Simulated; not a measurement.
Cartesian coordinates in Å:
```
C 1.7465 2.1901 0.1050
C 0.6612 1.4820 0.9050
P -0.0656 0.0618 0.0283
C -1.0131 0.7369 -1.3720
C -1.6355 -0.3402 -2.2507
C -1.2717 -0.6951 1.1627
C -0.6241 -1.3689 2.3652
In 1.7288 -1.6219 -0.7405
F 1.3220 -1.9048 -2.6425
F 1.4183 -3.1916 0.4009
F 3.4242 -0.6881 -0.3991
H 1.3564 2.6108 -0.8240
H 2.1581 3.0153 0.6888
H 2.5632 1.5064 -0.1385
H 1.0759 1.0891 1.8374
H -0.1552 2.1610 1.1750
H -0.3127 1.3410 -1.9553
H -1.7683 1.4189 -0.9660
H -0.8689 -0.9988 -2.6658
H -2.3548 -0.9485 -1.6986
H -2.1705 0.1232 -3.0815
H -1.9805 0.0840 1.4642
H -1.8296 -1.4289 0.5745
H -1.3927 -1.8203 2.9951
H 0.0627 -2.1578 2.0498
H -0.0742 -0.6556 2.9826
```

Total charge 0; spin multiplicity 1. In: def2 effective core potential.

Question: List the PBE/def2-TZVPP orbital energies in eV. (Estimate.)

Answer: Computed: Occupied: -2077.69, -657.73, -657.73, -657.73, -270.24, -270.24, -270.24, -269.38, -269.38, -269.38, -173.00, -124.45, -124.45, -124.39, -121.51, -79.20, -79.06, -79.06, -26.78, -26.71, -26.71, -20.98, -19.73, -19.73, -18.50, -18.40, -18.40, -18.22, -18.22, -17.26, -16.08, -16.08, -14.18, -12.18, -12.09, -12.09, -11.56, -11.56, -10.59, -10.34, -10.00, -10.00, -9.88, -9.56, -9.24, -9.24, -8.65, -8.65, -8.52, -8.52, -8.36, -7.62, -7.62, -7.60, -7.56, -7.56, -6.97. Lowest empty: -1.86, -1.07, -1.07, -0.39, 0.17, 0.18, 0.65, 0.94.
